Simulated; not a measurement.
A set of 12 reactions (group exchange), with CCSD(T)/CBS values in kJ/mol:

```
                                                           reaction      ΔE
  `CN[SiH]([SiH3])Cl` + `C=C(F)S` → `C=C(F)[SiH3]` + `CN[SiH](S)Cl`  -112.0
        `[SiH3]C1=CC1` + `NC[SiH2]F` → `F[SiH2]C[SiH3]` + `NC1=CC1`   -37.9
         `C[O][AlH][CH2]F` + `C[SiH3]` → `FCC[SiH3]` + `C[O][AlH2]`    15.0
       `[GeH3][CH]1CO1` + `C/C=C\F` → `C/[C]([GeH3])=C\F` + `C1CO1`   -12.6
    `[Cl][GeH2][I]` + `BC(C)(C)C` → `[BH2][GeH2][Cl]` + `CC(C)(C)I`   102.8
                            `FCOC[SiH3]` + `CCl` → `FCOCCCl` + SiH₄     3.1
                         `OCS[SiH2]S` + CH₃SH → `SC[SiH2]S` + `OCS`    72.4
         `C=NC[SeH]` + `[F][AlH][F]` → `[F][Al]([F])[SeH]` + `C=NC`  -159.7
`F[SiH2][AlH][Cl]` + `N#CC(O)S` → `OC(S)[SiH2]F` + `N#[C][AlH][Cl]`  -100.7
        `CSC#C[SeH]` + `[SiH3][SeH]` → `[SeH][SiH2][SeH]` + `C#CSC`  -103.0
        `C=C(O)SC` + `FC1=C[SiH2]1` → `CC1=C(F)[SiH2]1` + `C=C(O)S`   -18.1
                `C[SiH](F)[SnH3]` + `BC` → `BC[SiH](C)F` + `[SnH4]`    -3.7
```

Gas-phase electronic energies from the program, PBE0-D4/def2-TZVP geometries. CBS: MP2 limit from def2 TZ/QZ plus the TZ coupled-cluster correction, frozen cores. This one scheme is used for every species. Double bonds are as drawn, so ΔE can hold a change between cis and trans. Functionals use def2-TZVPP. B3LYP here is the variant with VWN-RPA as its local correlation; programs differ in this. def2 core potentials past Kr. For Ge, I, Se, Sn outer-core shells are correlated without core-valence functions, which leaves a few kJ/mol of doubt a bond. Scalar relativity is left out up to krypton. One conformer a species, not always the lowest.

(1) Give the mean, mean absolute and largest difference (level minus CCSD(T)/CBS, kJ/mol) for: PBE-D4, B2PLYP, PBE, r2SCAN, PBE0, B3LYP, MP2/def2-TZVPP, SCS-MP2/def2-TZVPP, HF/def2-QZVPP, MP2/def2-QZVPP, SCS-MP2/def2-QZVPP, HF/CBS(def2), MP2/CBS(def2), CCSD/CBS(def2). (An estimate is asked.)

The largest T1 diagnostic in the set is 0.014, for `FC1=C[SiH2]1` (customary mark 0.02).

CCSD(T)/CBS is a level of theory with its own doubt, and the functionals carry their triple-zeta basis error, so these figures describe this set and don't rank the functionals.

Answers

(1) Computed: 
```csv
level,mean,mean absolute,largest
PBE-D4,6.5,9.6,27.0
B2PLYP,2.2,3.7,11.8
PBE,7.0,10.0,29.1
r2SCAN,2.4,6.7,-15.1
PBE0,4.2,7.8,22.7
B3LYP,4.5,6.1,14.4
MP2/def2-TZVPP,-1.0,4.2,8.7
SCS-MP2/def2-TZVPP,-0.2,3.8,11.5
HF/def2-QZVPP,-1.0,5.9,20.4
MP2/def2-QZVPP,-1.1,3.2,-7.6
SCS-MP2/def2-QZVPP,-0.3,2.9,6.5
HF/CBS(def2),-1.0,5.9,20.6
MP2/CBS(def2),-1.3,2.6,-8.8
CCSD/CBS(def2),-0.5,1.3,2.7
```

Wall times of runs on species here (4 to 16 atoms): PBE-D4/def2-TZVPP single point (48 runs), 0.4 to 7 s each on 2 to 4 threads, plus one NVIDIA H100 GPU for one of the runs; CCSD(T)/def2-QZVPP single point (8 runs), 3.9 to 28 s each on 2 to 4 threads, plus one NVIDIA H100 GPU for 5 of the runs; PBE0-D4/def2-TZVP relaxation (48 runs), 2 to 83 s each on 2 to 4 threads, plus one NVIDIA H100 GPU for one of the runs; PBE0-D4/def2-TZVP vibrational analysis (35 runs), 7.5 s to 6.6 min each on 2 to 4 threads, plus one NVIDIA H100 GPU for one of the runs. They ran on various AMD EPYC, Arm Neoverse and Intel Xeon processors (where recorded). Some hosts and some GPUs were shared with other jobs. The program was a development build.
